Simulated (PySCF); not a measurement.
**Finite-field polarisability of S⁻ (sulfur, charge -1)**

[Ne] 3s2 3p5, 2P determinant. Computed with PySCF 2.14 in aug-cc-pV(D+d)Z (5s4p3d, 32 functions), with the non-relativistic Hamiltonian (point nucleus). Frozen: [Ne]. Energy changes in a uniform field (μhartree):

```tsv
axis	F (au)	HF	MP2	CCSD	CCSD(T)
x	0.0028	-98.571	-101.720	-102.942	-103.729
x	0.0056	-394.421	-407.051	-411.962	-415.111
y	0.0024	-104.025	-111.014	-112.783	-114.873
y	0.0048	-416.325	-444.278	-451.392	-459.751
```

By symmetry the remaining axis equals y.

Problem. Derive α along x at CCSD(T) from the two fields.

Solution. With ΔE = −αF²/2 − γF⁴/24, α = −(16 ΔE(F) − ΔE(2F))/(6F²) = 26.46 bohr³.

Problem. And the mean polarisability at each level?

Solution. The components xx, yy, zz at CCSD(T) are 26.46, 39.88, 39.88, the third axis being equal by symmetry to one of the two computed. Means: HF 32.46, MP2 34.34, CCSD 34.85, CCSD(T) 35.41 bohr³.

The polarisability of an anion needs two sets of diffuse s and p functions; this basis lacks them, so these values show the method and not the converged property.
